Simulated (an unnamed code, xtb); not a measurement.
One start relaxed at several levels (xtb for GFN2-xTB, else the unnamed code in def2-TZVP; the unnamed code runs restricted): C2H8Al2, drawn as [CH3][AlH][CH2][AlH2].

```xyz
12

C      0.4115     0.0068    -1.1720
Al    -0.2582     0.0227     0.7020
C      0.0310    -1.5643     1.8673
Al    -0.0424     1.7351    -2.0484
H     -0.0646    -0.8272    -1.7273
H      1.5124    -0.1302    -1.1696
H     -1.0253     1.3024     1.2712
H      0.6272    -1.2674     2.7545
H      0.5771    -2.3444     1.2982
H     -0.9498    -1.9643     2.1968
H      0.7588     3.0317    -1.5730
H     -1.5775     1.9991    -2.3992
```
Charge 0, spin multiplicity 1.

The start has about Cs symmetry, which a relaxation tends to keep; saddle points are then followed down their imaginary modes, and whether a run stops on one can hang on numerical noise. Bonds are judged by distance (1.2 times the sum of covalent radii, 1.32 for bridging hydrogen, 1.5 where pieces are held stiffly; atoms across a flat four-ring of two O, N, S or halogen bridges, and doubly bridged s-block atoms, are not joined).

```csv
level,first stationary point,lowering from it (kcal/mol),final structure,point group,Al–C bonds (Å),Al–H bonds (Å),C–H bonds (Å),lowest mode (cm⁻¹),"rough cost (core-s, shared machine)"
GFN2-xTB,"saddle of order 2, 65i, 45i cm⁻¹",0.6,"formed Al–Al (bonds: 1 Al–Al, 3 Al–C, 3 Al–H, 5 C–H)",C1,1.986 to 2.010,1.557 to 1.667,1.097 to 1.101,54,-
PBE,"first-order saddle, 41i cm⁻¹",1.4,same bonds,C1,1.945 to 1.964,1.599 to 1.603,1.100 to 1.104,37,300
PBE0,"first-order saddle, 42i cm⁻¹",1.3,same bonds,C1,?,?,?,34,500
```

**Question.** Estimate the withheld PBE0 entries.

**Answer.** 
- PBE0, Al–C bonds (Å): 1.934 to 1.954
- PBE0, Al–H bonds (Å): 1.590 to 1.594
- PBE0, C–H bonds (Å): 1.093 to 1.098
